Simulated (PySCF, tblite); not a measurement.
Isomers of C8H9 (doublet state), one GFN2-xTB conformer each. Single-point energies are computed at B3LYP/pcH-1 (PySCF, gas phase, no added dispersion term), electronic only. GFN2-xTB treats the open shell by occupation alone, and not every SCF solution was tested for stability.

```json
{"SMILES": "[CH2]C#CCC(C)=C=C", "GFN2-xTB relative energy (kJ/mol)": "0.0"}
{"SMILES": "[CH2]C(=C)C1=C[C@@H]1C=C", "GFN2-xTB relative energy (kJ/mol)": "36.5"}
{"SMILES": "[H]/[C]=C\\[C@](C)(C#C)C=C", "GFN2-xTB relative energy (kJ/mol)": "101.9"}
{"SMILES": "C=CC/[C]=C/C#CC", "GFN2-xTB relative energy (kJ/mol)": "47.3"}
```

Conformers: `[CH2:1][C:2]#[C:3][CH2:4][C:5]([CH3:6])=[C:7]=[CH2:8]` (doublet state) with C3–C4–C5–C6 67°; `[CH2:1][C:2](=[CH2:3])[C:4]1=[CH:5][C@@H:6]1[CH:7]=[CH2:8]` (doublet state) with H–C1–C2–C3 180° and 0°, C1–C2–C4–C5 -1°, C5–C6–C7–C8 151°; `[H]/[C:1]=[CH:2]\[C@:3]([CH3:4])([C:5]#[CH:6])[CH:7]=[CH2:8]` (doublet state) with C1–C2–C3–C4 -4°, C2–C3–C7–C8 96°; `[CH2:1]=[CH:2][CH2:3]/[C:4]=[CH:5]/[C:6]#[C:7][CH3:8]` (doublet state) with C1–C2–C3–C4 106°, C2–C3–C4–C5 -4°.

Task: What does B3LYP/pcH-1 give for the same structures?

Result: 
```csv
SMILES,B3LYP/pcH-1 E (Eh),B3LYP/pcH-1 (kJ/mol),GFN2-xTB (kJ/mol),point group
[CH2]C#CCC(C)=C=C,-310.13248,0.0,0.0,C1
[CH2]C(=C)C1=C[C@@H]1C=C,-310.12194,27.7,36.5,C1
C=CC/[C]=C/C#CC,-310.11703,40.6,47.3,C1
[H]/[C]=C\[C@](C)(C#C)C=C,-310.09019,111.0,101.9,C1
```

Both levels put the same isomer lowest; measured from each level's own lowest isomer, the values differ by up to 9.1 kJ/mol ([H]/[C]=C\[C@](C)(C#C)C=C: 101.9 against 111.0). As drawn, the highest has a quaternary carbon, which the lowest lacks. Neighbours under 21 kJ/mol apart ([CH2]C(=C)C1=C[C@@H]1C=C and C=CC/[C]=C/C#CC) can change places with a better method, another conformer or zero-point energy.

Task: What happens when harmonic zero-point energies from GFN2-xTB frequencies are added?

Result: 
```json
{"SMILES": "[CH2]C#CCC(C)=C=C", "ZPE (kJ/mol)": "348.1", "electronic (kJ/mol)": "0.0", "with ZPE (kJ/mol)": "0.0"}
{"SMILES": "[CH2]C(=C)C1=C[C@@H]1C=C", "ZPE (kJ/mol)": "351.3", "electronic (kJ/mol)": "27.7", "with ZPE (kJ/mol)": "30.9"}
{"SMILES": "C=CC/[C]=C/C#CC", "ZPE (kJ/mol)": "350.5", "electronic (kJ/mol)": "40.6", "with ZPE (kJ/mol)": "42.9"}
{"SMILES": "[H]/[C]=C\\[C@](C)(C#C)C=C", "ZPE (kJ/mol)": "349.0", "electronic (kJ/mol)": "111.0", "with ZPE (kJ/mol)": "111.9"}
```

The zero-point energies span 3.2 kJ/mol. The order is unchanged.

Wall time of the runs with 17 atoms in the input: PySCF (4 runs), 56 s to 2.8 min each. They ran on one thread of various AMD EPYC, Arm Neoverse and Intel Xeon processors. The times give a sense of scale. The hosts were shared with other jobs, which can slow a run.
